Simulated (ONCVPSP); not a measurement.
## Cutoff test, Ru, ONCV

```json
{
 "Element": "Ru (Z = 44)",
 "Generator": "ONCVPSP 4.0.1",
 "Type": "optimised norm-conserving Vanderbilt (ONCV)",
 "Functional": "LDA (Perdew-Wang 92)",
 "Relativity": "fully relativistic",
 "Frozen core": "[Kr]",
 "Valence charge": "8",
 "Reference configuration": "4d7 5s0.75 5p0.25",
 "Partial waves": "5s: rc 2.35 bohr, ncon 5, nbas 10, qcut 2.6 1/bohr, 2 projectors, debl 2 Ha; 5p: rc 3.20 bohr, ncon 5, nbas 10, qcut 2.3 1/bohr, 1 projector; 4d: rc 2.30 bohr, ncon 4, nbas 8, qcut 7.7 1/bohr, 3 projectors, debl 3.7 Ha",
 "Local potential": "polynomial inside 1.75 bohr (lpopt 5, dvloc0 -1 Ha)",
 "Core correction": "none"
}
```

Open shells are filled in proportion to 2j + 1.

Q: For each optimised wave give the share of its norm inside rc, the residual kinetic energy above qcut (Ha) and the cutoffs (Ha) for errors of 10, 1, 0.1 and 0.01 mHa per electron.

A:

```
               wave  norm inside rc  residual KE  10 mHa  1 mHa  0.1 mHa  0.01 mHa
                 5s           0.224      6.7e-04     2.0    3.2     15.2      50.4
      s projector 2           0.138      6.5e-02     7.5   56.5     67.8      74.6
           5p j=3/2           0.189      2.7e-04     0.4    1.4      4.7      25.6
           5p j=1/2           0.215      3.5e-04     0.5    1.4      5.9      28.3
           4d j=5/2           0.807      1.5e-08    14.6   18.4     21.7      24.4
d projector 2 j=5/2           0.182      1.0e-06    17.3   21.4     24.6      27.1
d projector 3 j=5/2           0.116      2.0e-05    21.3   24.9     27.7      32.6
           4d j=3/2           0.817      1.6e-08    14.7   18.5     21.8      24.4
d projector 2 j=3/2           0.183      1.1e-06    17.4   21.5     24.6      27.1
d projector 3 j=3/2           0.117      2.2e-05    21.4   24.9     27.8      34.2
```

The occupied waves need 19 Ha and 22 Ha for 1 and 0.1 mHa. The cutoffs count occupied waves only; projector 2 of the s channel, the hardest unoccupied one, needs 57 Ha at the loose tolerance. Note: ghosts flagged at negative energy: p3/2 at -6.2 eV, p1/2 at -3.3 eV, s at -2.92 eV; no localised positive-energy state flagged. A true bound ghost makes a file unfit for plane-wave use. 3 of 4 tests not solved or not reliable.

The ONCVPSP run behind this needed 5.7 s of wall time on one thread (processor not recorded). Command: `oncvpspr.x < Ru.dat > Ru.out`.
